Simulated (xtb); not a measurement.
xtb input (GFN1-xTB):

```bash
xtb mol.xyz --gfn 1 --opt tight --chrg 0 --uhf 0
```
mol.xyz:
```
11

C      2.07304060    -0.33808112     0.25238807
C      0.60253366    -0.33482711     0.08761830
C     -0.39495890     0.52994390    -0.07614989
F     -0.56437877     1.82894377    -0.17342072
O     -1.48254278    -0.28832247    -0.14853914
C     -0.48759414    -1.38738393     0.02906850
H      2.37485513    -0.79060317     1.20145341
H      2.45873052     0.68165878     0.23407819
H      2.57045911    -0.89596726    -0.54631782
H     -0.71143745    -1.92946816     0.94672183
H     -0.51098341    -2.03744479    -0.84438590
```

Output:

```
           -------------------------------------------------
          |                Calculation Setup                |
           -------------------------------------------------

           -------------------------------------------------
          |                 G F N 1 - x T B                 |
           -------------------------------------------------

        Reference                      10.1021/acs.jctc.7b00118
      * Hamiltonian:
        H0-scaling (s, p, d)           1.850000    2.250000    2.000000
        zeta-weighting                 0.000000
      * Dispersion:
        s8                             2.400000
        a1                             0.630000
        a2                             5.000000
        s9                             0.000000
      * Repulsion:
        kExp                           1.500000
        rExp                           1.000000
      * Coulomb:
        alpha                          2.000000
        third order                    atomic
        anisotropic                    false
      * Halogen bond correction:
        rad-scale                      1.300000
        damping                        0.440000

          ...................................................
          :                      SETUP                      :
          :.................................................:
          :  # basis functions                  34          :
          :  # atomic orbitals                  34          :
          :  # shells                           22          :
          :  # electrons                        34          :
          :  # halogen bonds                     0          :
          :  max. iterations                   250          :
          :  Hamiltonian                  GFN1-xTB          :
          :  restarted?                      false          :
          :  GBSA solvation                  false          :
          :  PC potential                    false          :
          :  electronic temp.          300.0000000     K    :
          :  accuracy                    1.0000000          :
          :  -> integral cutoff          0.2500000E+02      :
          :  -> integral neglect         0.1000000E-07      :
          :  -> SCF convergence          0.1000000E-05 Eh   :
          :  -> wf. convergence          0.2000000E-04 e    :
          :  Broyden damping             0.4000000          :
          :  net charge                          0          :
          :  unpaired electrons                  0          :
          ...................................................

 iter      E             dE          RMSdq      gap      omega  full diag
   1    -21.0472701 -0.210473E+02  0.857E+00    5.55       0.0  T
   2    -21.1197118 -0.724417E-01  0.501E+00    4.98       1.0  T
   3    -21.1137500  0.596183E-02  0.192E+00    5.27       1.0  T
   4    -21.1243321 -0.105821E-01  0.288E-01    5.03       1.0  T
   5    -21.1251591 -0.826925E-03  0.547E-02    5.07       1.0  T
   6    -21.1251719 -0.128799E-04  0.439E-03    5.06       6.9  T
   7    -21.1251720 -0.739809E-07  0.116E-03    5.06      26.0  T
[...]
        11        2.0000           -0.5592356             -15.2176
        12        2.0000           -0.5497510             -14.9595
        13        2.0000           -0.5436415             -14.7932
        14        2.0000           -0.5087142             -13.8428
        15        2.0000           -0.5085166             -13.8374
        16        2.0000           -0.4965813             -13.5127
        17        2.0000           -0.4181723             -11.3790 (HOMO)
        18                         -0.2331211              -6.3435 (LUMO)
        19                         -0.1488140              -4.0494
        20                         -0.1405760              -3.8253
        21                         -0.0953797              -2.5954
        22                         -0.0770156              -2.0957
        23                         -0.0755928              -2.0570
        24                         -0.0314206              -0.8550
        25                          0.0004732               0.0129
        26                          0.0383246               1.0429
        27                          0.1221177               3.3230
        28                          0.1947923               5.3006
       ...                                ...                  ...
        34                          0.7200234              19.5928
      -------------------------------------------------------------
                  HL-Gap            0.1850513 Eh            5.0355 eV
             Fermi-level           -0.3256467 Eh           -8.8613 eV

  Mulliken/CM5 charges         n(s)   n(p)   n(d)
     1C    -0.06511 -0.20801   0.997  3.068  0.000
     2C    -0.14435 -0.15526   1.076  3.069  0.000
     3C     0.45483  0.49715   0.973  2.572  0.000
     4F    -0.22426 -0.24510   1.815  5.409  0.000
     5O    -0.43016 -0.50065   1.717  4.713  0.000
     6C     0.19356  0.11800   1.010  2.796  0.000
     7H     0.03747  0.08910   0.963  0.000  0.000
     8H     0.04542  0.09787   0.955  0.000  0.000
     9H     0.03747  0.08910   0.963  0.000  0.000
    10H     0.04757  0.10891   0.952  0.000  0.000
    11H     0.04757  0.10891   0.952  0.000  0.000

Wiberg/Mayer (AO) data.
largest (>0.10) Wiberg bond orders for each atom

 ---------------------------------------------------------------------------
     #   Z sym  total        # sym  WBO       # sym  WBO       # sym  WBO
 ---------------------------------------------------------------------------
     1   6 C    3.996 --     2 C    1.030     8 H    0.982     7 H    0.975
                             9 H    0.975
     2   6 C    3.930 --     3 C    1.709     1 C    1.030     6 C    0.984
                             5 O    0.105
     3   6 C    3.810 --     2 C    1.709     5 O    1.017     4 F    0.968
     4   9 F    1.122 --     3 C    0.968
     5   8 O    2.101 --     3 C    1.017     6 C    0.904     2 C    0.105
     6   6 C    3.889 --     2 C    0.984    11 H    0.969    10 H    0.969
                             5 O    0.904
     7   1 H    1.007 --     1 C    0.975
     8   1 H    1.001 --     1 C    0.982
     9   1 H    1.007 --     1 C    0.975
    10   1 H    1.011 --     6 C    0.969
    11   1 H    1.011 --     6 C    0.969
 ---------------------------------------------------------------------------

Topologies differ in total number of bonds
Writing topology from bond orders to xtbtopo.mol

 dipole moment from electron density (au)
     X       Y       Z
   0.8688  -0.8282   0.1472  total (Debye):    3.074

           -------------------------------------------------
          |                Geometry Summary                 |
           -------------------------------------------------

      molecular mass/u    :       88.0804554
   center of mass at/Å    :       -0.0722704       0.0806010      -0.0129472
  moments of inertia/u·Å² :        0.9661394E+02   0.1359160E+03   0.2261044E+03
rotational constants/cm⁻¹ :        0.1744845E+00   0.1240297E+00   0.7455685E-01

 * 11 selected distances

     #   Z          #   Z                                           value/Å
Note: The following floating-point exceptions are signalling: IEEE_DENORMAL
normal termination of xtb
     1   6 C        2   6 C                                       1.4891709
     2   6 C        3   6 C                                       1.3321351
     3   6 C        4   9 F                                       1.3090797
     3   6 C        5   8 O                                       1.3668332
     2   6 C        6   6 C                                       1.5199033 (max)
     5   8 O        6   6 C                                       1.4533628
     1   6 C        7   1 H                                       1.0926748
     1   6 C        8   1 H                                       1.0901400 (min)
     1   6 C        9   1 H                                       1.0926748
     6   6 C       10   1 H                                       1.0921467
     6   6 C       11   1 H                                       1.0921467

 * 4 distinct bonds (by element types)

   Z      Z             #   av. dist./Å        max./Å        min./Å
   1 H    6 C           5     1.0919566     1.0926748     1.0901400
   6 C    6 C           3     1.4470698     1.5199033     1.3321351
   6 C    8 O           2     1.4100980     1.4533628     1.3668332
   6 C    9 F           1     1.3090797     1.3090797     1.3090797

optimized geometry written to: xtbopt.xyz

           -------------------------------------------------
          | TOTAL ENERGY              -20.941693981069 Eh   |
          | GRADIENT NORM               0.000129671006 Eh/α |
          | HOMO-LUMO GAP               5.035501176785 eV   |
           -------------------------------------------------

------------------------------------------------------------------------
------------------------------------------------------------------------
 total:
 SCF:
 ANC optimizer:
```
